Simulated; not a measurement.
Reactions of `CC[NH][AlH2]`.

Program: an electronic-structure code. Geometries: PBE0-D4/def2-TZVP. ΔE: electronic, gas phase. CCSD(T)/CBS adds triple-zeta CCSD(T) − MP2 to the extrapolated MP2 energy (def2 sets, frozen cores). This one scheme is used for every species. Double bonds are as drawn, so ΔE can hold a change between cis and trans. DFT in def2-TZVPP. Elements past krypton have def2 core potentials. For Ge, I, Se outer-core shells are correlated without core-valence functions, which leaves a few kJ/mol of doubt a bond. Scalar relativity is left out up to krypton. One conformer a species, not always the lowest. Close contacts that the SMILES don't draw, and that count in the energies: Al···S 2.51 Å in `N=CS[CH2][AlH2]`.

| reaction | CCSD(T)/CBS(def2) (kJ/mol) |
| --- | --- |
| `CC[NH][AlH2]` + H–F → `FC[NH][AlH2]` + CH₄ | 11 |
| `CC[NH][AlH2]` + `CCI` → `[AlH2][CH2]CI` + `CCN` | 110 |
| `CC[NH][AlH2]` + `F/C=C\S` → `F/C=C/[S][AlH2]` + `CCN` | -5 |
| `CC[NH][AlH2]` + `CSC=N` → `N=CS[CH2][AlH2]` + `CCN` | ? |
| `CC[NH][AlH2]` + `OP[SiH3]` → `O[P]([AlH2])[SiH3]` + `CCN` | 56 |
| `CC[NH][AlH2]` + `[OH][GeH2][SeH]` → `C[O][GeH2][SeH]` + `C[NH][AlH2]` | 63 |
| `CC[NH][AlH2]` + `BN` → `B[NH][AlH2]` + `CCN` | 18 |
| `CC[NH][AlH2]` + `FC1CC1` → `F[C@H]1C[C@@H]1[AlH2]` + `CCN` | ? |
| `CC[NH][AlH2]` + `F[CH2][AlH2]` → `CC[CH](F)[AlH2]` + `[NH2][AlH2]` | ? |
| `CC[NH][AlH2]` + `CB(C)N` → `CNB(C)C` + `C[NH][AlH2]` | 46 |

Task: Fill in the missing values. (Estimate.)

Result: Computed: `CC[NH][AlH2]` + `CSC=N` → `N=CS[CH2][AlH2]` + `CCN`: +97.0 kJ/mol; `CC[NH][AlH2]` + `FC1CC1` → `F[C@H]1C[C@@H]1[AlH2]` + `CCN`: +94.7 kJ/mol; `CC[NH][AlH2]` + `F[CH2][AlH2]` → `CC[CH](F)[AlH2]` + `[NH2][AlH2]`: -43.5 kJ/mol.

Largest T1 diagnostic: 0.014, for `O[P]([AlH2])[SiH3]`.

Wall-clock times of runs on species here (2 to 15 atoms): PBE0-D4/def2-TZVPP single point (25 runs), 0.15 to 7 s each; PBE0-D4/def2-TZVP vibrational analysis (20 runs), 1.2 s to 3.7 min each. They ran on 2 to 4 threads of various AMD EPYC, Arm Neoverse and Intel Xeon processors (where recorded). Some hosts were shared, so the times are rough. The program was a development build.
